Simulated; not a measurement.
Starting geometry of a relaxation: [neopentasilane]+ (intended: bonds 12 H–Si, 4 Si–Si), every atom displaced at random, sigma 0.40 A.

```xyz
17

Si    -0.4730    -1.3666    -1.9474
Si     0.0417    -0.4184    -0.3265
Si    -0.7876     2.3946    -0.4404
Si    -1.9849    -0.8367     0.8078
Si     2.6926    -1.2817     1.5820
H     -1.3381    -0.4445    -2.7501
H     -0.5219    -2.3470    -2.2635
H      1.5044    -0.3345    -3.5274
H      0.4393     2.9090     1.5019
H     -1.4771     2.4960     0.3286
H      0.4503     2.9295    -0.8271
H     -3.2773     0.2878     1.1039
H     -1.8693    -2.2564     1.8745
H     -1.4659     0.0546     3.0498
H      1.8883    -1.7863     0.7257
H      3.7095     0.4004    -0.2008
H      2.4691    -0.3996     1.3091
```
Charge +1, spin multiplicity 2.

Problem. What does the optimisation end at, by PBE0/def2-TZVP, unrestricted?

Solution. After 41 energy evaluations the energy has fallen by 3090.8 kJ/mol and it rearranges. Against the start: Newly counted as bonds: Si1–H8 (2.73 → 1.48 Å), Si2–Si3 (2.93 → 2.37 Å), Si2–H15 (2.53 → 1.72 Å), Si3–H9 (2.35 → 1.48 Å), Si4–H12 (1.74 → 1.48 Å), Si4–H13 (1.78 → 1.48 Å), Si4–H14 (2.47 → 1.48 Å), Si5–H16 (2.65 → 1.48 Å). The end point (C1): minimum.

Final geometry:
```xyz
17

Si    -0.3911    -1.0538    -2.3074
Si    -0.2269    -0.1475    -0.1297
Si     0.2875     2.1656    -0.0921
Si    -1.6620    -0.9802     1.5491
Si     2.2725    -0.3696     1.0566
H     -1.6182    -0.4376    -2.8657
H     -0.5096    -2.5244    -2.1836
H      0.8242    -0.6471    -3.0505
H      0.7740     2.5657     1.2490
H     -1.0371     2.7691    -0.3900
H      1.2793     2.4470    -1.1543
H     -3.0121    -0.5365     1.1275
H     -1.5375    -2.4562     1.5558
H     -1.2610    -0.3810     2.8435
H      1.1785    -1.0946     0.1777
H      2.9441     0.6728     0.2509
H      1.6955     0.0083     2.3632
```

Another start of this set ends 49.2 kJ/mol lower at this level (the intended structure, bonds 12 H–Si, 4 Si–Si; C2). At the end point <S²> = 0.75. Bonds are judged by distance (1.2 times the sum of covalent radii, 1.32 for bridging hydrogen, 1.5 where pieces are held stiffly; atoms across a flat four-ring of two O, N, S or halogen bridges, and doubly bridged s-block atoms, are not joined).
